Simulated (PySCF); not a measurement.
Al(H)(Cl)2(MeCN) (C2H4AlCl2N), SMILES CC#N.[AlH]([Cl])[Cl] (of its parts, which are bonded in the computed structure), neutral, multiplicity 1.

Geometry: B3LYP-D3(BJ)/def2-SVP. The structure was generated by enumeration; whether it is a known compound was not checked.

The numbers are results of PySCF with TDA-PBE/def2-SVPD, not measurements.

Vertical excitations. Gas-phase values at a fixed geometry.

Computed UV-visible absorptions:
| state | energy (eV) | λ (nm) | f | main pairs |
|---|---|---|---|---|
| S1 | 4.27 | 291 | 0.001 | HOMO→LUMO+1 100 % |
| S2 | 4.29 | 289 | 0.006 | HOMO→LUMO 99 % |
| S3 | 4.39 | 282 | 0.003 | HOMO−1→LUMO 99 % |
| S4 | 4.41 | 281 | 0.003 | HOMO−1→LUMO+1 98 % |
| S5 | 4.59 | 270 | 0.002 | HOMO−2→LUMO 99 % |
| S6 | 4.66 | 266 | 0.021 | HOMO−2→LUMO+1 91 % |
| S7 | 4.84 | 256 | 0.025 | HOMO−3→LUMO 92 % |
| S8 | 4.87 | 255 | 0.013 | HOMO−3→LUMO+1 98 % |
| S9 | 5.36 | 231 | 0.001 | HOMO−4→LUMO+1 100 % |
| S10 | 5.46 | 227 | 0.046 | HOMO−4→LUMO 82 %, HOMO→LUMO+2 14 % |
| T1 | 4.19 | 296 | 0 | HOMO→LUMO 100 % |
| T2 | 4.22 | 294 | 0 | HOMO→LUMO+1 100 % |
| T3 | 4.36 | 284 | 0 | HOMO−1→LUMO 97 % |
| T4 | 4.36 | 284 | 0 | HOMO−1→LUMO+1 96 % |
Triplets are in the Tamm–Dancoff approximation.
